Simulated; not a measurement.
Neutral roentgenium, 111 electrons, occupied as [Rn] 5f14 6d9 7s1 7p1 (a chosen configuration; the ground configuration is not known). Method: scalar-relativistic Kohn-Sham, SCAN, spin-polarised, spherical densities, finite nucleus; open shells are filled with parallel spins first (spin-orbit coupling, left out, can overturn this in heavy ions); meta-GGA in the generalised Kohn-Sham scheme; Fermi nuclear charge, rms radius 6.05 fm (estimated from 0.836 A^(1/3) + 0.57 fm); computed with a radial shooting solver on a logarithmic mesh with Libxc functionals.

Normalised radial functions P(r) = r R(r), r in bohr:

r,5f down,6p down,6d down
0.001965,0.0000,0.0157,0.0001
0.003201,0.0000,0.0321,0.0005
0.005257,0.0001,0.0639,0.0018
0.008564,0.0003,0.1171,0.0061
0.01395,0.0018,0.1877,0.0195
0.02291,0.0095,0.2272,0.0562
0.03732,0.0436,0.1154,0.1298
0.0608,0.1646,-0.1871,0.2047
0.09984,0.4592,-0.2573,0.1102
0.1626,0.7444,0.2860,-0.2095
0.2649,0.3214,0.1778,-0.1571
0.4351,-0.8904,-0.6022,0.3820
0.7088,-1.2620,0.3772,0.0329
1.155,-0.5959,1.0926,-0.7622
1.896,-0.1065,0.4326,-0.7267
3.089,-0.0066,0.0464,-0.2922
5.032,-0.0001,0.0008,-0.0542
8.263,0.0000,0.0000,-0.0032
13.46,0.0000,0.0000,0.0000

5f down: eigenvalue -67.450 eV, 1 radial node at r = 0.306 bohr, <r> = 0.729 bohr, 90 % of the charge inside 1.10 bohr. 6p down: eigenvalue -59.771 eV, 4 radial nodes at r = 0.0459, 0.130, 0.291, 0.625 bohr, <r> = 1.20 bohr, 90 % of the charge inside 1.71 bohr. 6d down: eigenvalue -9.231 eV, 3 radial nodes at r = 0.120, 0.306, 0.722 bohr, <r> = 1.76 bohr, 90 % of the charge inside 2.68 bohr.

Empty levels of this run are not shown, since the potential may be unsettled where no density lies.

Timing: the calculation behind this took 0.36 s of wall time on one thread (processor not recorded).
